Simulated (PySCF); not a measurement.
# Where the electron goes

C₇H₈S.
Z-matrix (Å and degrees, GFN2-xTB geometry), rows numbered from 1:
```
C 
S   1  1.8201
C   2  1.7318  1   99.95
C   3  1.3474  2  124.77  1   179.99
C   4  1.4546  3  125.55  2   180.00
C   5  1.3480  4  107.92  3  -179.99
C   6  1.4494  5  108.94  4     0.02
C   7  1.3482  6  108.94  5     0.01
H   1  1.0860  2  109.59  3   -61.07
H   1  1.0850  2  106.90  3   179.90
H   1  1.0859  2  109.58  3    60.88
H   3  1.0804  2  114.37  1     0.04
H   5  1.0739  4  124.19  3     0.06
H   6  1.0752  5  126.88  4   179.99
H   7  1.0752  6  124.06  5  -179.99
H   8  1.0740  4  123.72  3    -0.02
```

Level of theory: PySCF 2.14.0, density-fitted response routines, TDDFT CAM-B3LYP/def2-SVPD, vertical, gas phase, core orbitals frozen in the response.

Frontier orbitals with the atoms that hold most of them (Löwdin shares over 4%, at most four atoms; ? is withheld):

```csv
orbital,ε (eV),atoms
LUMO+2,1.45,"S2 48%, H12 12%, C3 8%, C5 8%"
LUMO+1,1.02,"S2 48%, C1 17%, H10 10%, H9 8%"
LUMO,-0.80,?
HOMO,-7.35,"C6 21%, S2 20%, C5 16%, C8 13%"
HOMO-1,-7.48,?
HOMO-2,-10.07,"S2 31%, C3 20%, C6 10%, C7 9%"
HOMO-3,-10.64,"S2 43%, C3 14%, C1 8%, C8 7%"
```

(1) Which atoms hold the HOMO-1, and with what shares?

(2) Give the leading atoms of the LUMO.

(3) The HOMO–LUMO gap is 6.54 eV. Where does the response calculation put the lowest singlet, and from which orbitals?

Answers

(1) C7 (bonded to 2 C and H) 21%; C8 (bonded to 2 C and H) 16%; S2 (bonded to 2 C) 16%; C5 (bonded to 2 C and H) 14%. By element: carbon 51% or more, sulfur 16%.

(2) C3 (bonded to C, S and H) 27%; C7 (bonded to 2 C and H) 12%; C6 (bonded to 2 C and H) 11%; S2 (bonded to 2 C) 11%. By element: carbon 50% or more, sulfur 11%.

(3) S1 is at 3.44 eV (f = 0.011), 3.11 eV below the gap, made of HOMO→LUMO (62%), HOMO-1→LUMO (38%). 

Next come S2 at 4.20 eV (f 0.519), HOMO-1→LUMO (60%), HOMO→LUMO (36%); S3 at 5.45 eV (f 0.0006), HOMO→LUMO+1 (32%), HOMO-1→LUMO+1 (21%), HOMO→LUMO+2 (11%); S4 at 5.96 eV (f 0.0061), HOMO→LUMO+2 (28%), HOMO→LUMO+1 (20%), HOMO→LUMO+3 (16%); S5 at 6.24 eV (f 0.0010), HOMO-3→LUMO (75%).

Löwdin shares depend on the basis, the more so with diffuse functions.

One conformer stands for the species.

The TDDFT CAM-B3LYP/def2-SVPD run behind this (16 atoms in its input) took 52 s of wall time on one thread of Arm Neoverse V1, with a peak memory of 1.1 GiB. The host was shared, so the time is rough.
